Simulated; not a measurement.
Basis sets compared for V(NEt2)Me3 (C₇H₁₉NV). The state is a doublet with charge 0. Geometry PBE-D4/def2-SVP. The program on 6 threads of Intel Xeon on a shared host; times are rough, and most runs start from earlier orbitals.

```xyz
28

V     1.192   -0.225   -0.296
N    -0.538    0.225    0.066
C    -1.609    0.098   -0.918
C    -2.541   -1.097   -0.680
C    -0.913    0.595    1.427
C    -1.266    2.080    1.588
H    -1.139    0.007   -1.920
H    -2.205    1.041   -0.955
H    -1.965   -2.044   -0.665
H    -3.087   -1.015    0.281
H    -3.299   -1.163   -1.487
H    -1.762   -0.038    1.781
H    -0.058    0.350    2.094
H    -0.409    2.717    1.285
H    -2.139    2.365    0.965
H    -1.520    2.310    2.643
C     1.732    0.060   -2.234
H     2.791   -0.243   -2.397
H     1.598    1.116   -2.560
H     1.082   -0.595   -2.857
C     1.226   -2.213    0.116
H     2.288   -2.503   -0.067
H     0.574   -2.812   -0.557
H     0.968   -2.451    1.172
C     2.551    0.740    0.872
H     3.576    0.499    0.509
H     2.454    0.352    1.911
H     2.420    1.844    0.883
```

The 6-31G sets use Cartesian d functions. At HF/6-31G the charge 0 doublet is spin-contaminated (final ⟨S²⟩ up to 0.94, 0.75 for a pure state). No other spin state of charge 0 was run.

Binding counts from free atoms (V quartet, N quartet, C triplet, H doublet) in the same basis, without a counterpoise term.

```csv
level,functions,energy (Eh),HOMO (eV),LUMO (eV),binding per atom (eV),wall time
HF/STO-3G,77,-1259.8431,-7.48,6.63,3.74,2.6 s
HF/6-31G,139,-1273.1561,-9.03,2.56,2.69,9 s
PBE-D4/def2-SVP,238,-1275.8982,-3.51,-2.65,–,12 s
PBE0-D4/def2-SVP,238,-1275.9489,-6.13,-1.64,3.97,27 s
```

(1) Estimate the rows for PBE-D4/def2-TZVP, PBE0-D4/def2-TZVP.

Answers

(1) 
```csv
level,functions,energy (Eh),HOMO (eV),LUMO (eV),binding per atom (eV),wall time
PBE-D4/def2-TZVP,407,-1276.3855,-3.61,-2.76,–,23 s
PBE0-D4/def2-TZVP,407,-1276.4260,-6.12,-1.67,–,82 s
```
